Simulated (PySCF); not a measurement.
NICS in isomers of C7H11OP.

Definitions: NICS(0) = −σiso at the ring centroid; NICS(1) = −σiso and NICS(1)zz = −σzz at ±1 Å along the ring normal z. Level: GIAO PBE0/pcSseg-1 (PySCF, non-relativistic, gas phase) on the PBE0-D3(BJ)/def2-SVP geometries, one conformer each. Atom numbers follow the mapped SMILES.

Question: Order these rings by mean NICS(1)zz, lowest (most negative) first (ppm).
A. ring P5–C6–C7–C8–C9 in `[CH3:1][C:2](=[O:3])[CH2:4][P:5]1[CH2:6][CH:7]=[CH:8][CH2:9]1`
B. ring C3–C4–C5–P7–C8 in `[CH3:1][O:2][c:3]1[cH:4][c:5]([CH3:6])[pH:7][c:8]1[CH3:9]`
C. ring C5–C6–P7–C8–O9 in `[CH3:1][C:2]([CH3:3])([CH3:4])[c:5]1[cH:6][p:7][cH:8][o:9]1`
D. ring C5–C6–C7–C8–O9 in `[CH3:1][CH2:2][CH2:3][PH:4][c:5]1[cH:6][cH:7][cH:8][o:9]1`
E. ring P3–C5–C6–C7–C9 in `[CH2:1]=[CH:2][P@:3]1(=[O:4])[CH2:5][CH:6]=[C:7]([CH3:8])[CH2:9]1`
F. ring C2–P3–C4–O5–C6 in `[CH3:1][c:2]1[p:3][cH:4][o:5][c:6]1[CH:7]([CH3:8])[CH3:9]`

Answer: D (-26.5), C (-24.9), F (-23.8), B (-7.5), A (-5.5), E (-1.9).

| SMILES | ring | NICS(0) | NICS(1) | NICS(1)zz | HOMA | rms pucker (Å) | ring atoms with four or more neighbours |
| --- | --- | --- | --- | --- | --- | --- | --- |
| CCCPc1ccco1 | 5-membered ring with O; formal bonds all aromatic | -12.0 | -10.5 | -26.5 | 0.39 | 0.00 | 0 |
| CC(C)(C)c1cpco1 | 5-membered ring with O and P; formal bonds all aromatic | -11.5 | -10.8 | -24.9 | 0.38 | 0.00 | 0 |
| Cc1pcoc1C(C)C | 5-membered ring with O and P; formal bonds all aromatic | -11.2 | -10.6 | -23.8 | 0.35 | 0.00 | 0 |
| COc1cc(C)[pH]c1C | 5-membered ring with P; bonds drawn aromatic by RDKit's count | -5.0 | -5.0 | -7.5 | 0.00 | 0.05 | 0 |
| CC(=O)CP1CC=CC1 | 5-membered ring with P; formal bonds 1 double, 4 single | -3.9 | -3.9 | -5.5 | – | 0.08 | 2 |
| C=C[P@]1(=O)CC=C(C)C1 | 5-membered ring with P; formal bonds 1 double, 4 single | -2.8 | -3.2 | -1.9 | – | 0.13 | 3 |

NICS(0) gives the same order. The isotropic NICS(1) gives another order. Over the 4 rings with a HOMA value its correlation coefficient with NICS(1)zz is -1.00. HOMA uses Krygowski's 1993 parameters; it is left out where a ring has a four-coordinate atom, a triple bond, no multiple bond or a kind of bond without parameters. NICS(1) and NICS(1)zz are means over the two faces.

Timing: 6 timed runs behind this (PBE0/pcSseg-1 NMR shielding; inputs of 20 atoms) needed 42 to 77 s of wall time each (median 47 s), on one thread of various Arm Neoverse and Intel Xeon processors. The hosts were shared with other jobs.
